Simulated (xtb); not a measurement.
xtb input:

```bash
xtb mol.xyz --gfn 2 --sp --chrg -1 --uhf 0
```
mol.xyz:
```
4

Sn     0.00062971     0.00084951     0.36831415
F      1.47719731    -0.88396890    -0.68255558
F      0.02382513     1.71992043    -0.68607658
F     -1.50452083    -0.84067105    -0.67755757
```

Q: What final total energy does it print?

A: -16.71896 Eh (GFN2-xTB).
